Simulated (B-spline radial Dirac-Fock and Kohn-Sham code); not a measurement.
## Np: scattering cross sections and density moments

System: atomic neptunium, configuration [Rn] 5f3 6d1 7s2 7p1 (not the ground configuration).

The computed values come from an atomic code on a B-spline grid: Dirac-Fock orbitals of the configuration average with a finite nucleus.

```
Sum of ⟨r⟩                          : 61.41 bohr
Sum of ⟨r²⟩                         : 125.0 bohr²
Sum of ⟨1/r⟩                        : 801.79 per bohr
Langevin diamagnetic susceptibility : -99.0 × 10⁻⁶ cm³/mol
Lamb shielding (α²/3)Σ⟨1/r⟩         : 14230 ppm
```

Coherent scattering is the Thomson cross section weighted by f₀², without anomalous dispersion; incoherent scattering is Klein-Nishina weighted by S. The Lamb formula is the non-relativistic shielding expression. Electron correlation is left out.

| hν (keV) | coherent (b) | incoherent (b) | incoherent per electron (b) |
| --- | --- | --- | --- |
| 2 | 4934 | 4.323 | 0.0465 |
| 17.4793 | 1277 | 24.75 | 0.266 |
| 20 | 1090 | 26.43 | 0.284 |
| 30 | 642.8 | 31.23 | 0.336 |
| 50 | 312.0 | 36.09 | 0.388 |
| 200 | 30.72 | 34.64 | 0.373 |
| 500 | 5.719 | 26.11 | 0.281 |
| 1000 | 1.514 | 19.40 | 0.209 |

Incoherent scattering overtakes coherent scattering between 50 and 200 keV.
